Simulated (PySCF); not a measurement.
Compound: Bi(OMe)3, C₃H₉BiO₃.
Bonds: Bi1–O2, Bi1–O7, Bi1–O12, O2–C3, O7–C8, O12–C13. Hydrogens: H4, H5, H6 on C3; H9, H10, H11 on C8; H14, H15, H16 on C13.

Method: PySCF, PBE0-D3(BJ)/def2-SVP geometry optimisation, gas phase, def2 core potentials past Kr; density fitting, grid level 1; the optimiser is geomeTRIC in internal coordinates, started from a GFN2-xTB structure with every atom displaced at random (about 0.03 Å).

Step 8: E = -15221.5921 eV
```
atom  x, y, z in Å  |  force x, y, z in eV/Å
Bi1    -0.0398    0.0361    2.0655   -0.007   0.047   0.003
O2      1.6853    0.4380    0.9734    0.175   0.098   0.083
C3      2.0471   -0.2559   -0.1836   -0.032   0.118  -0.061
H4      3.1472   -0.2770   -0.2608    0.046  -0.039   0.003
H5      1.6633    0.2402   -1.0968   -0.027  -0.015   0.003
H6      1.6823   -1.2956   -0.1902   -0.004  -0.126  -0.006
O7     -1.2700    1.2622    0.9213   -0.222   0.087   0.061
C8     -0.8245    2.0105   -0.1708   -0.056  -0.075  -0.097
H9     -1.3801    2.9653   -0.2077    0.049  -0.007   0.000
H10    -1.0072    1.4803   -1.1269   -0.013   0.013   0.012
H11     0.2541    2.2337   -0.1277    0.104   0.064   0.009
O12    -0.5692   -1.7196    1.0954    0.032  -0.257  -0.018
C13    -1.2171   -1.7688   -0.1450    0.046   0.113   0.031
H14    -1.9066   -2.6308   -0.1554   -0.007   0.004  -0.027
H15    -0.4940   -1.8971   -0.9747   -0.048  -0.014   0.014
H16    -1.8051   -0.8555   -0.3498   -0.034  -0.012  -0.010
```

Step 9: E = -15221.6050 eV
```
atom  x, y, z in Å  |  force x, y, z in eV/Å
Bi1    -0.0254    0.0181    2.0607   -0.052   0.028  -0.028
O2      1.7322    0.4459    1.0082   -0.033  -0.027   0.015
C3      2.0833   -0.2371   -0.1615   -0.043  -0.101  -0.037
H4      3.1822   -0.2219   -0.2728   -0.017   0.033   0.001
H5      1.6440    0.2331   -1.0642    0.031  -0.013   0.021
H6      1.7664   -1.2990   -0.1528    0.004   0.063  -0.004
O7     -1.2799    1.2644    0.9427    0.064   0.031   0.003
C8     -0.8245    1.9536   -0.1893    0.042  -0.074  -0.002
H9     -1.3549    2.9175   -0.2619   -0.019   0.051  -0.002
H10    -1.0288    1.3880   -1.1196   -0.006   0.001   0.005
H11     0.2622    2.1633   -0.1646   -0.043  -0.006   0.025
O12    -0.5605   -1.7395    1.0680    0.088   0.004  -0.024
C13    -1.2556   -1.7219   -0.1489   -0.053   0.015   0.072
H14    -1.9009   -2.6150   -0.2057   -0.013  -0.033   0.008
H15    -0.5707   -1.7503   -1.0157    0.047   0.016  -0.041
H16    -1.9035   -0.8330   -0.2562    0.003   0.012  -0.011
```

Task: Estimate the geometry and energy of step 10. (The exact step hangs on the optimiser's Hessian estimate; all steps are aligned on step 9, rigid shifts and turns removed.)

Result: E = -15221.6072 eV, largest force 0.075 eV/Å
```
atom  x, y, z in Å  |  force x, y, z in eV/Å
Bi1    -0.0315    0.0252    2.0574   -0.037   0.010  -0.019
O2      1.7226    0.4522    1.0027   -0.008  -0.018   0.005
C3      2.0752   -0.2426   -0.1604   -0.010  -0.072  -0.018
H4      3.1753   -0.2431   -0.2602   -0.019   0.019   0.003
H5      1.6547    0.2314   -1.0690    0.008   0.002   0.004
H6      1.7402   -1.2981   -0.1513    0.006   0.047   0.007
O7     -1.2861    1.2697    0.9383    0.034   0.012   0.009
C8     -0.8270    1.9622   -0.1899    0.034  -0.025   0.003
H9     -1.3410    2.9371   -0.2509   -0.011   0.013   0.002
H10    -1.0454    1.4090   -1.1241   -0.001  -0.003   0.003
H11     0.2626    2.1546   -0.1654   -0.032  -0.005   0.002
O12    -0.5337   -1.7391    1.0584    0.047   0.016  -0.010
C13    -1.2458   -1.7285   -0.1485   -0.026  -0.008   0.032
H14    -1.8820   -2.6293   -0.1976   -0.002  -0.010   0.002
H15    -0.5690   -1.7489   -1.0235    0.012   0.013  -0.018
H16    -1.9035   -0.8458   -0.2495    0.005   0.007  -0.006
```

The energy changes by -0.0023 eV. The first-order estimate −F·Δx gives -0.0035 eV and the mean of the old and new forces, exact on a quadratic surface, -0.0025 eV. The step makes an angle of 79° with the force vector and moves no atom by more than 0.029 Å.

The cost below is that of the whole optimisation. The run took 3.1 min of wall time on one thread of an Intel Xeon Platinum 8488C, no GPU, shared host with 96 logical CPUs at a one-minute load of 33, and the process peaked at 0.62 GiB of memory.
